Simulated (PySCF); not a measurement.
# `COCC([SiH3])[SiH3]`: 4 charge schemes on one density

Species: C3H12OSi2.
Geometry (GFN2-xTB, Å), atoms numbered from 1 in this order:
```
atom  x, y, z in Å
C1     2.4053   -1.1845   -0.5373
O2     1.4558   -0.4591    0.1945
C3     0.5276    0.2496   -0.5964
C4    -0.5252    0.7893    0.3510
Si5   -0.7453   -0.5657    1.6817
Si6   -2.0908    1.3288   -0.5712
H7     3.0389   -0.5163   -1.1341
H8     3.0192   -1.7194    0.1849
H9     1.9234   -1.9037   -1.2122
H10    0.0730   -0.4385   -1.3277
H11    1.0370    1.0447   -1.1637
H12   -0.1065    1.6638    0.8567
H13   -1.9803   -0.2522    2.4147
H14   -0.9202   -1.8659    1.0339
H15    0.3581   -0.5913    2.6358
H16   -1.7394    2.2947   -1.6201
H17   -3.0171    1.9617    0.3664
H18   -2.7224    0.1702   -1.2086
```

Density: PBE0/pcSseg-1 (PySCF); schemes: Mulliken, IAO, Hirshfeld and ESP-fitted. Isolated species at its GFN2-xTB geometry (one conformer only).

Q: Give the atomic charges in each scheme.

A: In e:

```json
{"atom": "C1", "environment": "methoxy carbon", "Mulliken": "-0.020", "IAO": "-0.202", "Hirshfeld": "-0.037", "ESP-fitted": "-0.269"}
{"atom": "O2", "environment": "ether oxygen", "Mulliken": "-0.539", "IAO": "-0.382", "Hirshfeld": "-0.111", "ESP-fitted": "-0.183"}
{"atom": "C3", "environment": "sp3 carbon bound to oxygen", "Mulliken": "+0.104", "IAO": "-0.038", "Hirshfeld": "+0.001", "ESP-fitted": "-0.086"}
{"atom": "C4", "environment": "sp3 carbon bound to silicon", "Mulliken": "-0.823", "IAO": "-0.655", "Hirshfeld": "-0.199", "ESP-fitted": "-0.301"}
{"atom": "Si5", "environment": "SiH3 silicon", "Mulliken": "+0.550", "IAO": "+0.609", "Hirshfeld": "+0.286", "ESP-fitted": "+0.354"}
{"atom": "Si6", "environment": "SiH3 silicon", "Mulliken": "+0.505", "IAO": "+0.596", "Hirshfeld": "+0.309", "ESP-fitted": "+0.315"}
{"atom": "H7", "environment": "methyl hydrogen", "Mulliken": "+0.095", "IAO": "+0.125", "Hirshfeld": "+0.039", "ESP-fitted": "+0.112"}
{"atom": "H8", "environment": "methyl hydrogen", "Mulliken": "+0.125", "IAO": "+0.160", "Hirshfeld": "+0.053", "ESP-fitted": "+0.144"}
{"atom": "H9", "environment": "methyl hydrogen", "Mulliken": "+0.091", "IAO": "+0.122", "Hirshfeld": "+0.038", "ESP-fitted": "+0.114"}
{"atom": "H10", "environment": "methylene hydrogen", "Mulliken": "+0.106", "IAO": "+0.108", "Hirshfeld": "+0.030", "ESP-fitted": "+0.102"}
{"atom": "H11", "environment": "methylene hydrogen", "Mulliken": "+0.118", "IAO": "+0.122", "Hirshfeld": "+0.034", "ESP-fitted": "+0.104"}
{"atom": "H12", "environment": "methine hydrogen", "Mulliken": "+0.176", "IAO": "+0.158", "Hirshfeld": "+0.041", "ESP-fitted": "+0.145"}
{"atom": "H13", "environment": "Si–H hydrogen", "Mulliken": "-0.107", "IAO": "-0.140", "Hirshfeld": "-0.092", "ESP-fitted": "-0.124"}
{"atom": "H14", "environment": "Si–H hydrogen", "Mulliken": "-0.083", "IAO": "-0.123", "Hirshfeld": "-0.081", "ESP-fitted": "-0.076"}
{"atom": "H15", "environment": "Si–H hydrogen", "Mulliken": "-0.068", "IAO": "-0.107", "Hirshfeld": "-0.080", "ESP-fitted": "-0.097"}
{"atom": "H16", "environment": "Si–H hydrogen", "Mulliken": "-0.083", "IAO": "-0.120", "Hirshfeld": "-0.081", "ESP-fitted": "-0.095"}
{"atom": "H17", "environment": "Si–H hydrogen", "Mulliken": "-0.071", "IAO": "-0.111", "Hirshfeld": "-0.074", "ESP-fitted": "-0.077"}
{"atom": "H18", "environment": "Si–H hydrogen", "Mulliken": "-0.075", "IAO": "-0.121", "Hirshfeld": "-0.077", "ESP-fitted": "-0.081"}
```

Mean size of the charges over all atoms: IAO 0.222 e, Mulliken 0.208 e, ESP-fitted 0.154 e, Hirshfeld 0.092 e. Each set sums to the total charge, 0, to within 0.001 e. The ESP scheme fits charges at the nuclei, held to the total charge, to the electrostatic potential on points at 1.4 to 2.0 times the van der Waals radii.

Lowest charge. All schemes agree: Mulliken C4 (-0.823); IAO C4 (-0.655); Hirshfeld C4 (-0.199); ESP-fitted C4 (-0.301).

Highest charge. All schemes pick atoms of one kind: Mulliken Si5 (+0.550); IAO Si5 (+0.609); Hirshfeld Si6 (+0.309); ESP-fitted Si5 (+0.354).

Q: How closely do the schemes follow one another over all atoms?

A: Correlation coefficient and root-mean-square difference: Mulliken with IAO 0.96, 0.085 e; IAO with Hirshfeld 0.96, 0.176 e; IAO with ESP-fitted 0.95, 0.134 e; Hirshfeld with ESP-fitted 0.91, 0.083 e; Mulliken with Hirshfeld 0.89, 0.202 e; Mulliken with ESP-fitted 0.85, 0.179 e.

Q: Sum the charges by element, for elements with more than one atom.

A: 
```csv
element,atoms,Mulliken,IAO,Hirshfeld,ESP-fitted
C,3,-0.739,-0.895,-0.235,-0.656
Si,2,+1.054,+1.205,+0.596,+0.669
H,12,+0.224,+0.073,-0.250,+0.170
```

The PBE0/pcSseg-1 NMR shielding run behind this (18 atoms in its input) took 27 s of wall time on one thread of Arm Neoverse V1, with a peak memory of 0.87 GiB. The host was shared with other jobs, which can slow a run.
